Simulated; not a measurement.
Consider the ligand exchange at the Sn–C bond: `FC[CH2][SnH3]` + `C#CN` → `C#C[NH][SnH3]` + `CCF`.

Gas-phase electronic energies from the program, PBE0-D4/def2-TZVP geometries. CCSD(T)/CBS is the MP2 limit (def2-TZVPP, def2-QZVPP) plus CCSD(T) − MP2 in def2-TZVPP, frozen cores. This one scheme is used for every species. DFT in def2-TZVPP. B3LYP here is the variant with VWN-RPA as its local correlation; programs differ in this. Elements past krypton have def2 core potentials. For Sn outer-core shells are correlated without core-valence functions, which leaves a few kJ/mol of doubt a bond. Each species was taken in one conformer, which may not be the lowest.

CCSD(T)/CBS gives -27.2 kJ/mol.

**Question.** Another level gave -25.9 kJ/mol. Which?
A. HF/def2-TZVPP
B. PBE0/def2-TZVPP
C. LDA (SPW92)/def2-TZVPP
D. B3LYP-D4/def2-TZVPP

**Answer.** B. PBE0 -25.9, B3LYP-D4 -31.9, LDA (SPW92) -20.1, HF/def2-TZVPP -40.6 kJ/mol.

Largest T1 diagnostic among the species: 0.014.

At CCSD(T), def2-SVP lies −5.0 kJ/mol from the extrapolated value and def2-TZVPP +0.3 kJ/mol. In def2-TZVPP, CCSD(T) changes the Hartree–Fock value by +13.7 kJ/mol (the triples alone add +0.7 kJ/mol) and MP2 changes it by +13.0 kJ/mol. Leaving LDA and LC-ωPBE aside and taking each functional with its dispersion term where it has one, the values, not all of them listed here, spread over 9.1 kJ/mol, from BHLYP-D4 to PBE-D4. LDA lies +5.0 kJ/mol from PBE without D4.

CCSD(T)/CBS has its own doubt, a few kJ/mol and more with outer-core shells, so smaller differences from it don't rank the levels.

Wall-clock times of runs on species here (6 to 11 atoms): PBE-D4/def2-TZVPP single point (4 runs), 0.6 to 3.4 s each on 2 to 4 threads; CCSD(T)/def2-SVP single point (4 runs), 0.4 to 7 s each on 2 to 4 threads; MP2/def2-QZVPP single point (3 runs), 9 to 23 s each on 2 to 4 threads; CCSD(T)/def2-QZVPP single point, 2.9 min on 2 threads. They ran on AMD EPYC 9R45 or Arm Neoverse V1 (where recorded). Some hosts were shared with other jobs. The program was a development build.
